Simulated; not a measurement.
At81+, configuration 1s1 2s2 2p1 (not the ground configuration).

Method: Dirac Kohn-Sham, LDA (Slater exchange, Perdew-Wang correlation), spin-unpolarised, spherical densities, point nucleus; open shells are shared between the two j in proportion to 2j + 1; computed with a radial shooting solver on a logarithmic mesh with Libxc functionals.

Energy parts (eV):
| part | energy |
|---|---|
| total | -189887.23 |
| kinetic | 242411.06 |
| electron-nucleus | -435466.60 |
| Hartree | 4552.74 |
| exchange-correlation | -1384.44 |

Orbitals (lengths in bohr, moments of r in powers of bohr; <r^-3> diverges for s and p1/2; r(90%) holds 90 % of the orbital's charge):
| orbital | occ. | eigenvalue (eV) | r(90%) | <r^-3> | small-component weight |
|---|---|---|---|---|---|
| 1s1/2 | 1 | -107530.8 | 0.0279 | - | 1.07e-01 |
| 2s1/2 | 2 | -26817.66 | 0.0953 | - | 2.69e-02 |
| 2p1/2 | 0.333333 | -26602.81 | 0.0821 | - | 2.68e-02 |
| 2p3/2 | 0.666667 | -23637.28 | 0.0931 | 30320 | 2.38e-02 |

The highest occupied level is 2p3/2 at -23637 eV. The density falls to 0.001 e/bohr^3 at r = 0.25 bohr.

Time and hardware: the calculation behind this took 0.02 s of wall time on one thread (processor not recorded).
